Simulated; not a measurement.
`C[CH2][Al]([SiH3])[Cl]` + `C=NCO` → `C=NC[SiH3]` + `C[CH2][Al]([OH])[Cl]`  (formal exchange of groups at the Si–Al bond)

Program: an electronic-structure code. Geometries: PBE0-D4/def2-TZVP. ΔE: electronic, gas phase. CCSD(T)/CBS is the MP2 limit (def2-TZVPP, def2-QZVPP) plus CCSD(T) − MP2 in def2-TZVPP, frozen cores. DFT in def2-TZVPP. B3LYP here is the variant with VWN-RPA as its local correlation; programs differ in this. Each species was taken in one conformer, which may not be the lowest.

`C[CH2][Al]([SiH3])[Cl]`:

```xyz
13

C    -0.165    1.894   -0.037
C    -1.229    0.862   -0.408
Al   -0.683   -1.004   -0.229
Si    1.525   -1.810    0.467
Cl   -2.128   -2.487   -0.644
H    -0.528    2.918   -0.161
H     0.732    1.793   -0.655
H     0.157    1.791    1.003
H    -1.565    1.007   -1.443
H    -2.133    0.999    0.198
H     1.518   -2.118    1.927
H     2.590   -0.792    0.237
H     1.911   -3.054   -0.254
```

`C=NCO`:

Z-matrix (Å, degrees):
```
C
N 1 1.442
O 1 1.397 2 110.5
H 1 1.098 2 112.9 3 -119.2
H 1 1.100 2 106.8 3 121.4
C 2 1.257 1 118.2 3 131.3
H 3 0.963 1 107.1 2 46.7
H 6 1.090 2 119.4 1 179.1
H 6 1.098 2 123.3 1 -0.9
```

`C=NC[SiH3]`:

Cartesian coordinates in Å:
```
C 0.090 0.450 1.962
N -0.641 -0.028 1.055
C -0.021 -0.759 -0.015
Si -0.158 0.232 -1.621
H -0.366 1.028 2.764
H 1.181 0.312 1.993
H -0.568 -1.695 -0.170
H 1.035 -1.009 0.175
H 0.579 1.515 -1.477
H -1.580 0.512 -1.940
H 0.449 -0.557 -2.727
```

`C[CH2][Al]([OH])[Cl]`:

Cartesian coordinates in Å:
```
C -0.076 -0.598 1.577
C 0.079 -0.788 0.069
Al 0.002 0.824 -1.009
O 0.153 0.733 -2.689
Cl -0.271 2.721 -0.134
H -1.033 -0.137 1.830
H 0.702 0.052 1.985
H -0.020 -1.550 2.111
H -0.689 -1.470 -0.316
H 1.030 -1.285 -0.162
H 0.122 1.497 -3.263
```

| level | ΔE (kJ/mol) | difference from CCSD(T)/CBS |
| --- | --- | --- |
| PBE-D4 | -176.7 | 22.7 |
| r2SCAN-D4 | -195.6 | 3.8 |
| B3LYP-D4 | -196.1 | 3.3 |
| ωB97X-V | -190.0 | 9.4 |
| PBE | -175.3 | 24.1 |
| PBE0 | -179.5 | 19.9 |
| B3LYP | -193.7 | 5.7 |
| HF/def2-TZVPP | -194.5 | 4.9 |
| SCS-MP2/def2-TZVPP | -207.2 | -7.8 |
| CCSD(T)/def2-TZVPP | -195.3 | 4.1 |
| HF/def2-QZVPP | -196.1 | 3.3 |
| MP2/def2-QZVPP | -215.6 | -16.2 |
| SCS-MP2/def2-QZVPP | -210.2 | -10.8 |
| HF/CBS(def2) | -196.4 | 3.0 |
| MP2/CBS(def2) | -216.8 | -17.4 |
| CCSD/CBS(def2) | -200.1 | -0.7 |
| CCSD(T)/CBS | -199.4 | 0 |

Largest T1 diagnostic among the species: 0.012.

From PBE to PBE0 (25 % exact exchange), in def2-TZVPP and without D4, ΔE moves by −4.1 kJ/mol.

CCSD(T)/CBS has its own doubt, a few kJ/mol and more with outer-core shells, so smaller differences from it don't rank the levels.

Wall times of runs on species here (9 to 13 atoms): PBE-D4/def2-TZVPP single point (4 runs), 2.3 to 3.6 s each; r2SCAN-D4/def2-TZVPP single point (4 runs), 4.2 to 7 s each; B3LYP-D4/def2-TZVPP single point (4 runs), 3.2 to 6.5 s each; MP2/def2-QZVPP single point (4 runs), 19 to 39 s each; PBE0-D4/def2-TZVP relaxation (4 runs), 30 to 63 s each; CCSD(T)/def2-TZVPP single point (4 runs), 67 s to 7.4 min each. They ran on 2 to 4 threads of Arm Neoverse V1 or Arm Neoverse V2. The hosts were shared, and the program was a development build.
